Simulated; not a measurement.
Valence configurations of Fm (all share [Rn]). Method: scalar-relativistic Kohn-Sham, r2SCAN, spin-polarised, spherical densities, finite nucleus; open shells are filled with parallel spins first (spin-orbit coupling, left out, can overturn this in heavy ions); meta-GGA in the generalised Kohn-Sham scheme; Fermi nuclear charge, rms radius 5.89 fm (estimated from 0.836 A^(1/3) + 0.57 fm); computed with a radial shooting solver on a logarithmic mesh with Libxc functionals. Energies are relative to 5f12 7s2; eigenvalues in eV for spin up.

5f12 7s2: E (eV) 0.000; moment (Bohr magnetons) 2; e(5f) -5.869; e(7s) -4.170
5f12 6d0.5 7s1.5: E (eV) 1.655; moment (Bohr magnetons) 3; e(5f) -5.783; e(6d) -0.681; e(7s) -4.492
5f11.5 7s2 7p0.5: E (eV) 2.467; moment (Bohr magnetons) 3; e(5f) -9.793; e(7p) -1.584; e(7s) -5.387
5f12 7s1 7p1: E (eV) 2.625; moment (Bohr magnetons) 4; e(5f) -7.520; e(7p) -1.962; e(7s) -5.665
5f12 7p2: E (eV) 6.284; moment (Bohr magnetons) 4; e(5f) -9.219; e(7p) -2.592
5f11 7s2 7p1: E (eV) 6.305; moment (Bohr magnetons) 4; e(5f) -13.769; e(7p) -2.242; e(7s) -6.529
5f12 6d2: E (eV) 6.497; moment (Bohr magnetons) 4; e(5f) -5.743; e(6d) -1.001
5f11 7p3: E (eV) 14.062; moment (Bohr magnetons) 6; e(5f) -16.661; e(7p) -3.606

NIST lists [Rn] 5f12 7s2 as the ground configuration; this level of theory agrees among the configurations tried. The energies are those of spherical high-spin densities, not of single terms. No valid solution was reached for [Rn] 5f14; [Rn] 5f13 7s1.

Run times: 10 timed runs behind this (2 unconverged or failed) lasted 0.41 to 2.5 s of wall time each (median 0.45 s), on one thread (processor not recorded).
